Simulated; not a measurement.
The lawrencium ion Lr+, configuration [Rn] 5f14 7s2 (the NIST ground configuration). Method: Dirac Kohn-Sham, Slater X-alpha with alpha = 0.913, spin-unpolarised, spherical densities, finite nucleus; Fermi nuclear charge, rms radius 5.95 fm (estimated from 0.836 A^(1/3) + 0.57 fm); computed with a radial shooting solver on a logarithmic mesh with Libxc functionals. Some entries of the table are withheld. Estimate them.

| orbital | occ. | eigenvalue (hartree) | r(max) (bohr) | <r> (bohr) |
|---|---|---|---|---|
| 1s1/2 | 2 | -5646.160 | 0.006492 | 0.01143 |
| 2s1/2 | 2 | -1105.906 | 0.04040 | 0.04697 |
| 2p1/2 | 2 | -1073.997 | 0.02764 | 0.03723 |
| 2p3/2 | 4 | -821.3960 | 0.03813 | 0.04908 |
| 3s1/2 | 2 | -289.8297 | 0.1149 | (1) |
| 3p1/2 | 2 | -274.5018 | 0.1053 | (2) |
| 3p3/2 | 4 | -214.4895 | 0.1258 | (3) |
| 3d3/2 | 4 | -190.1087 | 0.09573 | 0.1161 |
| 3d5/2 | 6 | -178.8248 | 0.1010 | 0.1221 |
| 4s1/2 | 2 | -79.03397 | 0.2543 | 0.2646 |
| 4p1/2 | 2 | -71.72771 | (4) | 0.2608 |
| 4p3/2 | 4 | -55.15480 | (5) | 0.3005 |
| 4d3/2 | 4 | -43.56605 | 0.2732 | 0.2930 |
| 4d5/2 | 6 | -40.66518 | 0.2837 | 0.3042 |
| 4f5/2 | 6 | -25.35429 | (6) | 0.2850 |
| 4f7/2 | 8 | -24.52855 | (7) | 0.2903 |
| 5s1/2 | 2 | -18.85050 | 0.5130 | 0.5331 |
| 5p1/2 | 2 | -15.73998 | 0.5211 | 0.5463 |
| 5p3/2 | 4 | -11.30884 | 0.5964 | 0.6290 |
| 5d3/2 | 4 | -6.73311 | 0.6262 | 0.6808 |
| 5d5/2 | 6 | -6.08073 | 0.6493 | 0.7085 |
| 6s1/2 | 2 | -3.03370 | 1.065 | 1.163 |
| 6p1/2 | 2 | -2.06830 | 1.143 | 1.280 |
| 6p3/2 | 4 | -1.35514 | 1.360 | 1.551 |
| 5f5/2 | 6 | -0.96190 | (8) | 0.9447 |
| 5f7/2 | 8 | -0.85780 | (9) | 0.9753 |
| 7s1/2 | 2 | -0.46023 | 2.684 | 3.052 |

Answer. 
(1) 3s1/2 <r> (bohr): 0.1231
(2) 3p1/2 <r> (bohr): 0.1145
(3) 3p3/2 <r> (bohr): 0.1357
(4) 4p1/2 r(max) (bohr): 0.2488
(5) 4p3/2 r(max) (bohr): 0.2872
(6) 4f5/2 r(max) (bohr): 0.2348
(7) 4f7/2 r(max) (bohr): 0.2392
(8) 5f5/2 r(max) (bohr): 0.7451
(9) 5f7/2 r(max) (bohr): 0.7611

The calculation behind this took 0.38 s on one thread (processor not recorded).
